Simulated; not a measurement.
Species: C$_{5}$H$_{9}$O, net charge 0, doublet state. It need not be the lowest isomer of its formula. 
Geometry from a B3LYP-D3(BJ)/def2-TZVP optimisation:
```
C
H 1 1.0916
H 1 1.0950 2 106.29
C 1 1.4885 2 110.80 3 119.88
H 4 1.0834 1 118.72 2 29.46
C 4 1.4859 5 118.81 1 -168.17
H 6 1.0913 4 111.89 5 -29.84
H 6 1.0949 7 108.23 4 123.05
H 6 1.1017 7 106.47 8 113.80
C 1 1.5373 2 108.34 3 -115.64
H 10 1.0970 1 111.32 2 178.92
H 10 1.0971 11 104.86 1 -120.40
C 10 1.5041 11 107.03 12 -113.76
O 13 1.2034 10 125.09 11 -122.87
H 13 1.1120 14 120.30 10 179.98
```
Charge 0, spin multiplicity 2.

Property: atomisation energy (electronic, to ground-state atoms), in kJ/mol. Correlated levels leave the core frozen unless marked. Open shells are spin-unrestricted. No spin-orbit coupling. No relativistic terms. The coupled-cluster limit lacks core correlation, which all-electron functionals hold. CBS marks a two-point X^-3 extrapolation of the correlation energy; Hartree-Fock from the larger set. The bracket is a focal-point correction in the basis named.

```csv
level,program,atomisation energy (kJ/mol),minus last row
B97M-V/def2-TZVPD,unnamed code,6089.5,11.9
B3LYP/def2-TZVPD,unnamed code,6049.5,-28.1
PBE0/def2-SVP,unnamed code,6189.5,111.9
HSE06-D3(BJ)/def2-TZVPD,unnamed code + dftd3,6142.9,65.3
B2PLYP-D4/def2-TZVPD,unnamed code + dftd4,6033.4,-44.2
MP2/6-31G*,unnamed code,5669.3,-408.3
SCS-MP2/STO-3G,unnamed code,6017.7,-59.9
SCS-MP2/6-31G*,unnamed code,5610.0,-467.6
CCSD(T)/cc-pVTZ,unnamed code,5936.7,-140.9
"RI-MP2/CBS(cc-pVTZ,cc-pVQZ)+[CCSD(T)-MP2]/cc-pVTZ",unnamed code,6077.6,0.0
```
